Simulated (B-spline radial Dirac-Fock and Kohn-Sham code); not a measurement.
Neutral nobelium: differential elastic cross section for electrons at 24.2 keV

These are calculated numbers from a radial finite-basis atomic code; the model is relativistic (Dirac) partial waves in the static field of the Dirac-Fock atom with Furness-McCarthy exchange, without polarisation or absorption potentials.

Input of the calculation (task.json; shells as n, l, electrons):

```json
{"items": [{
  "Z": 102,
  "q": 0,
  "cfg": [[1, 0, 2], [2, 0, 2], [2, 1, 6], [3, 0, 2], [3, 1, 6], [3, 2, 10], [4, 0, 2], [4, 1, 6], [4, 2, 10], [4, 3, 14], [5, 0, 2], [5, 1, 6], [5, 2, 10], [5, 3, 14], [6, 0, 2], [6, 1, 6], [7, 0, 2]],
  "A": 259,
  "rrms": 5.8989,
  "do": "elastic",
  "energies": [[24200.0, 0]],
  "theta": [5, 10, 15, 20, 25, 30, 35, 40, 45, 50, 55, 60, 65, 70, 75, 80, 85, 90, 95, 100, 105, 110, 115, 120, 125, 130, 135, 140, 145, 150, 155, 160, 165, 170, 175]
}]}
```

Command: `python xray2_run.py task.json out`

| θ (°) | dσ/dΩ (a₀²/sr) | Sherman function |
| --- | --- | --- |
| 5 | 14.1 | 0.000 |
| 10 | 1.77 | 0.002 |
| 15 | 0.523 | 0.005 |
| 20 | 0.216 | 0.004 |
| 25 | 0.113 | -0.007 |
| 30 | 0.0670 | -0.023 |
| 35 | 0.0430 | -0.039 |
| 40 | 0.0291 | -0.043 |
| 45 | 0.0205 | -0.029 |
| 50 | 0.0148 | 0.006 |
| 55 | 0.0110 | 0.059 |
| 60 | 0.00833 | 0.125 |
| 65 | 0.00641 | 0.193 |
| 70 | 0.00503 | 0.251 |
| 75 | 0.00402 | 0.283 |
| 80 | 0.00330 | 0.275 |
| 85 | 0.00278 | 0.219 |
| 90 | 0.00243 | 0.113 |
| 95 | 0.00222 | -0.029 |
| 100 | 0.00211 | -0.183 |
| 105 | 0.00209 | -0.321 |
| 110 | 0.00215 | -0.425 |
| 115 | 0.00226 | -0.489 |
| 120 | 0.00241 | -0.514 |
| 125 | 0.00260 | -0.510 |
| 130 | 0.00280 | -0.485 |
| 135 | 0.00301 | -0.447 |
| 140 | 0.00322 | -0.401 |
| 145 | 0.00342 | -0.352 |
| 150 | 0.00361 | -0.300 |
| 155 | 0.00378 | -0.249 |
| 160 | 0.00392 | -0.198 |
| 165 | 0.00403 | -0.147 |
| 170 | 0.00412 | -0.098 |
| 175 | 0.00417 | -0.049 |

The total elastic cross section is 2.35 a₀², the first transport cross section 0.0639 a₀² and the second, weighted with (3/2) sin²θ, 0.110 a₀². The mean deflection is ⟨1 − cos θ⟩ = 0.0272, and 0.72 % of the collisions scatter beyond 90°.

On this grid of angles the cross section has a minimum near 105°.
